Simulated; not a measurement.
Q: These are the eigenvalues of the occupied orbitals of an atom or ion with whole-number occupations (eV). All-electron calculation, non-relativistic Kohn-Sham, LDA (Slater exchange, Perdew-Wang correlation), spin-unpolarised, spherical densities, point nucleus. Program: a radial shooting solver on a logarithmic mesh with Libxc functionals.

1s: -132301.0
2s: -23723.36
2p: -23064.43
3s: -6379.267
3p: -6046.339
3d: -5422.107
4s: -1855.076
4p: -1694.009
4d: -1391.222
4f: -966.1106
5s: -553.4004
5p: -484.8919
5d: -361.1753
5f: -205.8368
6s: -198.1163
6p: -173.7056

Which element is it, and in what charge state? The configuration may be excited.

A: Z = 105, dubnium, charge +10: Db10+ in [Rn] 5f9. The list shows which subshells hold electrons but not how many an open one holds; the 1s level, -4862 hartree, gives Z - s = 98.6 by -(Z - s)^2/2, which with screening narrows Z to a few neighbours, and the depths of the outer levels then fix element, charge and occupations together.

Cost: the run behind this took 0.16 s of wall time on one thread (processor not recorded).
